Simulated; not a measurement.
Pa3+, 88 electrons, occupied as [Rn] 5f2. Calculated with a radial shooting solver on a logarithmic mesh with Libxc functionals: Dirac Kohn-Sham, BLYP, spin-unpolarised, spherical densities, finite nucleus; open shells fill j = l - 1/2 first; Fermi nuclear charge, rms radius 5.6995 fm.

Normalised radial functions P(r) = r R(r) (large component), r in bohr:

r,5d3/2,6s1/2,5f7/2
0.001801,0.0002,0.0898,0.0000
0.00208,0.0003,0.0968,0.0000
0.002402,0.0005,0.1036,0.0000
0.002796,0.0006,0.1106,0.0000
0.003229,0.0009,0.1166,0.0000
0.003759,0.0013,0.1220,0.0000
0.004342,0.0018,0.1257,0.0000
0.005054,0.0025,0.1275,0.0000
0.005837,0.0035,0.1267,0.0000
0.006795,0.0051,0.1223,0.0000
0.007848,0.0071,0.1141,0.0000
0.009063,0.0100,0.1012,0.0001
0.01055,0.0143,0.0817,0.0001
0.01219,0.0201,0.0573,0.0002
0.01419,0.0285,0.0251,0.0003
0.01638,0.0394,-0.0109,0.0005
0.01907,0.0552,-0.0533,0.0009
0.02203,0.0752,-0.0952,0.0016
0.02564,0.1029,-0.1370,0.0026
0.02961,0.1366,-0.1695,0.0043
0.0342,0.1783,-0.1889,0.0069
0.03982,0.2310,-0.1886,0.0112
0.04598,0.2880,-0.1630,0.0174
0.05353,0.3518,-0.1064,0.0274
0.06182,0.4096,-0.0270,0.0413
0.07197,0.4576,0.0744,0.0620
0.08312,0.4781,0.1702,0.0890
0.09676,0.4577,0.2463,0.1266
0.1117,0.3851,0.2698,0.1710
0.1291,0.2530,0.2277,0.2230
0.1502,0.0523,0.1087,0.2827
0.1735,-0.1765,-0.0552,0.3374
0.202,-0.4195,-0.2349,0.3838
0.2333,-0.6005,-0.3531,0.4057
0.2716,-0.6827,-0.3650,0.3934
0.3136,-0.6177,-0.2448,0.3387
0.3651,-0.3867,-0.0030,0.2314
0.4217,-0.0416,0.2653,0.0855
0.487,0.3666,0.4781,-0.0932
0.5669,0.7794,0.5494,-0.2991
0.6547,1.0739,0.4270,-0.4890
0.7622,1.2249,0.1190,-0.6601
0.8803,1.2047,-0.2625,-0.7767
1.025,1.0438,-0.6448,-0.8419
1.184,0.8166,-0.8949,-0.8492
1.378,0.5628,-0.9899,-0.8070
1.591,0.3545,-0.9260,-0.7308
1.838,0.1993,-0.7581,-0.6312
2.139,0.0949,-0.5355,-0.5134
2.471,0.0408,-0.3383,-0.4009
2.876,0.0141,-0.1803,-0.2909
3.322,0.0043,-0.0857,-0.2012
3.867,0.0010,-0.0328,-0.1255
4.466,0.0002,-0.0109,-0.0725
5.199,0.0000,-0.0027,-0.0358
6.004,0.0000,-0.0006,-0.0160

5d3/2: eigenvalue -118.83 eV, 2 radial nodes at r = 0.155, 0.428 bohr, <r> = 0.892 bohr, 90 % of the charge inside 1.30 bohr. 6s1/2: eigenvalue -67.207 eV, 5 radial nodes at r = 0.0157, 0.0645, 0.166, 0.366, 0.799 bohr, <r> = 1.51 bohr, 90 % of the charge inside 2.14 bohr. 5f7/2 (empty): eigenvalue -23.453 eV, 1 radial node at r = 0.453 bohr, <r> = 1.52 bohr, 90 % of the charge inside 2.46 bohr.

Cost: the calculation behind this took 0.21 s of wall time on one thread (processor not recorded).
